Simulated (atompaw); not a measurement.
## Pseudopotential generation for lithium (Li): PAW (atompaw), PBE, scalar-relativistic.

| Item | Value |
| --- | --- |
| Element | Li (Z = 3) |
| Generator | atompaw 4.2.0.5 |
| Type | PAW |
| Functional | PBE |
| Relativity | scalar-relativistic |
| Frozen core | none |
| Valence charge | 3 |
| Reference configuration | 1s2 2s0 2p0 (charge +1) |
| Partial waves | 1s (bound): rc 0.50 bohr; 2s (bound, empty): rc 3.00 bohr; 2p (bound, empty): rc 3.00 bohr; 2p channel at 0.65 Ry: rc 3.00 bohr; 3d channel at 0.25 Ry: rc 3.00 bohr |
| Local potential | bessel scheme, radius 1.95 bohr |
| Core correction | none |
| Augmentation charge | sinc compensation charge, radius 2.40 bohr; PAW radius 3.00 bohr; waves and projectors: custom polynom vanderbiltortho |

All-electron outer shells of the reference configuration (PBE, scalar-relativistic, ld1.x):

```csv
shell,level (eV),outermost node (bohr),outermost maximum (bohr)
1s,-60.41,–,0.36
2s,-6.79,0.81,2.53
2p,-4.75,–,2.53
```

Calculated quality:

* Cutoffs needed: 160 Ry and 200 Ry (the cutoffs (Ry, on a coarse ladder) from which the occupation-weighted sum of valence levels, in a spherical-Bessel basis at the reference potential, stays within 10 and 1 mRy of its value at 400 Ry)
* Ghost test: no extra level below or beside the all-electron valence levels (s, p, d, f tested) (spherical-Bessel basis up to 400 Ry, 20 bohr box)
* Lowest eigenvalue of the overlap operator: 0.55 (s channel)
* Overlap eigenvalues printed by atompaw (projector basis): 0.164, 0.585, 6.06, 30.9, 2.62e+03
* Share of each valence orbital outside the PAW sphere: 1s 0 %, 2s 50 %, 2p 54 %

Generation and tests took about 0.57 s on one core of a shared server CPU.
